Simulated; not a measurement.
```xyz
9

N    -1.841   -0.897    2.254
C    -1.146   -0.558    1.403
Ge    0.000    0.000    0.000
C     0.542    1.792    0.302
N     0.871    2.878    0.484
C     1.527   -1.122   -0.052
N     2.454   -1.802   -0.085
C    -0.923   -0.111   -1.652
N    -1.483   -0.179   -2.654
```

Charge 0, multiplicity 1.

**Question.** List the ωB97M-V/def2-TZVPP orbital energies in eV. (An estimate is asked.)

**Answer.** The program gave: Occupied: -10870.82, -1366.56, -1214.29, -1214.29, -1214.29, -396.67, -396.67, -396.67, -396.67, -283.89, -283.89, -283.89, -283.89, -178.39, -127.63, -127.63, -127.63, -40.45, -40.45, -40.45, -40.36, -40.36, -29.83, -29.72, -29.72, -29.72, -23.77, -18.45, -18.45, -18.45, -14.77, -14.59, -14.59, -14.59, -14.13, -14.13, -13.78, -13.78, -13.78, -13.72, -13.72, -13.72. Lowest empty: -0.63, -0.63, -0.63, 0.59, 0.59, 0.85, 2.73, 2.73.

Wall-clock times of runs on this molecule (9 atoms): wB97M-V/def2-TZVPP single point, 4.4 s; B97M-V/def2-TZVPP single point, 7 s. They ran on one NVIDIA H100 GPU, with 2 threads of AMD EPYC 7R13. The hosts and some GPUs were shared, so the times are rough. The program was a development build.
